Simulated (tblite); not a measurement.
C6H14GaNO.
SMILES with atom numbers: `[CH2:1]=[C:2]([CH3:3])[C@H:4]([OH:5])[C:6](=[CH2:7])[GaH2-:8][NH3+:9]` (hydrogens: H10, H11 on C1; H12, H13, H14 on C3; H15 on C4; H16 on O5; H17, H18 on C7; H19, H20 on Ga8; H21, H22, H23 on N9)
Bond orders are those of one Lewis drawing.

Computed with GFN2-xTB (tblite), gas phase: L-BFGS steps from a force-field or distance-geometry start until the largest atomic force falls under 0.01 eV/Å.

Step 72: E = -764.6090 eV
```
atom  x, y, z in Å  |  force x, y, z in eV/Å
C1     -2.1581    0.0815    1.4162   -0.014   0.000   0.022
C2     -1.9737   -0.1621    0.1298   -0.080  -0.043   0.004
C3     -3.1219   -0.2495   -0.8325   -0.022   0.024  -0.084
C4     -0.6014   -0.3448   -0.4731   -0.008   0.041  -0.016
O5     -0.0835   -1.6751   -0.2393   -0.135  -0.052  -0.049
C6      0.5181    0.5118    0.0776    0.044   0.053  -0.028
C7      0.3326    1.7765    0.4361    0.103   0.002  -0.099
Ga8     1.9621   -0.8984    0.1095    0.022   0.027  -0.018
N9      3.7392    0.4730    0.0121    0.036   0.006   0.031
H10    -3.1507    0.2210    1.8129    0.038  -0.036   0.071
H11    -1.3354    0.1664    2.1037    0.030  -0.038   0.009
H12    -3.0610   -1.1470   -1.4514    0.013   0.044   0.057
H13    -4.0752   -0.2471   -0.3089    0.038  -0.023   0.005
H14    -3.0971    0.6147   -1.4969   -0.010  -0.011  -0.064
H15    -0.6669   -0.1767   -1.5577   -0.006  -0.021  -0.070
H16    -0.6164   -2.3486   -0.6833   -0.003   0.090   0.111
H17     1.1512    2.3610    0.8358   -0.039  -0.005  -0.048
H18    -0.6135    2.3006    0.3405    0.023  -0.082   0.052
H19     2.2386   -1.6588    1.4189    0.083   0.030   0.003
H20     2.4792   -1.5933   -1.1878   -0.011   0.086   0.031
H21     3.7511    0.8015   -0.9520   -0.030  -0.023   0.010
H22     4.5855   -0.0704    0.1596    0.026  -0.066  -0.010
H23     3.7923    1.2909    0.6134   -0.097  -0.003   0.079
```

Step 73: E = -764.6129 eV
```
atom  x, y, z in Å  |  force x, y, z in eV/Å
C1     -2.1613    0.0772    1.4165    0.037   0.020   0.001
C2     -1.9725   -0.1588    0.1289   -0.100  -0.118   0.037
C3     -3.1216   -0.2494   -0.8329   -0.022   0.032  -0.043
C4     -0.5981   -0.3455   -0.4740   -0.088   0.107   0.014
O5     -0.0835   -1.6759   -0.2419   -0.073   0.058   0.014
C6      0.5216    0.5101    0.0769    0.030   0.035  -0.038
C7      0.3368    1.7757    0.4306    0.054   0.010  -0.091
Ga8     1.9614   -0.8986    0.1081    0.050   0.030   0.041
N9      3.7372    0.4737    0.0126    0.043  -0.021   0.044
H10    -3.1523    0.2181    1.8170    0.041  -0.046   0.042
H11    -1.3376    0.1620    2.1026    0.038  -0.036   0.026
H12    -3.0643   -1.1470   -1.4505    0.036   0.025   0.041
H13    -4.0755   -0.2482   -0.3087    0.066   0.000  -0.007
H14    -3.0919    0.6144   -1.4958   -0.043   0.011  -0.095
H15    -0.6681   -0.1743   -1.5581    0.012  -0.032  -0.073
H16    -0.6295   -2.3412   -0.6736   -0.073  -0.048   0.042
H17     1.1533    2.3599    0.8319   -0.019   0.018  -0.039
H18    -0.6112    2.2967    0.3323    0.040  -0.070   0.053
H19     2.2521   -1.6579    1.4168    0.065   0.037  -0.011
H20     2.4763   -1.5849   -1.1860    0.007   0.049  -0.027
H21     3.7552    0.8064   -0.9493   -0.031  -0.017  -0.012
H22     4.5808   -0.0739    0.1620    0.017  -0.050  -0.009
H23     3.7880    1.2883    0.6178   -0.088   0.006   0.089
```

Problem. Estimate the geometry and energy of step 74. (The exact step hangs on the optimiser's Hessian estimate; all steps are aligned on step 73, rigid shifts and turns removed.)

Solution. E = -764.6174 eV, largest force 0.182 eV/Å
```
atom  x, y, z in Å  |  force x, y, z in eV/Å
C1     -2.1618    0.0737    1.4184    0.051   0.025  -0.009
C2     -1.9728   -0.1617    0.1300   -0.097  -0.117   0.031
C3     -3.1236   -0.2439   -0.8326    0.017   0.038  -0.020
C4     -0.5961   -0.3528   -0.4722   -0.134   0.121   0.023
O5     -0.0849   -1.6834   -0.2323   -0.026   0.160   0.036
C6      0.5248    0.5068    0.0726   -0.023   0.045  -0.046
C7      0.3364    1.7750    0.4149    0.039  -0.010  -0.074
Ga8     1.9635   -0.8972    0.1034    0.074   0.009   0.084
N9      3.7392    0.4753    0.0200    0.028  -0.003   0.032
H10    -3.1510    0.2219    1.8245    0.081  -0.063   0.002
H11    -1.3347    0.1532    2.1016    0.027  -0.034   0.030
H12    -3.0728   -1.1383   -1.4560    0.053   0.042   0.045
H13    -4.0746   -0.2455   -0.3031    0.056   0.021  -0.024
H14    -3.0901    0.6261   -1.4887   -0.063  -0.022  -0.078
H15    -0.6674   -0.1876   -1.5583    0.018  -0.038  -0.037
H16    -0.6360   -2.3420   -0.6621   -0.110  -0.140   0.006
H17     1.1492    2.3665    0.8125   -0.013   0.020  -0.041
H18    -0.6161    2.2870    0.3162    0.041  -0.049   0.047
H19     2.2590   -1.6665    1.4085    0.058   0.055  -0.044
H20     2.4781   -1.5624   -1.1979    0.006   0.016  -0.049
H21     3.7628    0.8173   -0.9394   -0.027  -0.029   0.026
H22     4.5789   -0.0788    0.1690    0.012  -0.022  -0.007
H23     3.7854    1.2842    0.6344   -0.070  -0.025   0.067
```

The energy changes by -0.0045 eV. The first-order estimate −F·Δx gives -0.0059 eV and the mean of the old and new forces, exact on a quadratic surface, -0.0045 eV. The step makes an angle of 76° with the force vector and moves no atom by more than 0.026 Å.

The cost below is that of the whole relaxation. The run took 7.5 s of wall time on one thread of an Intel Xeon at 2.50 GHz, shared host with 64 logical CPUs at a one-minute load of 63.
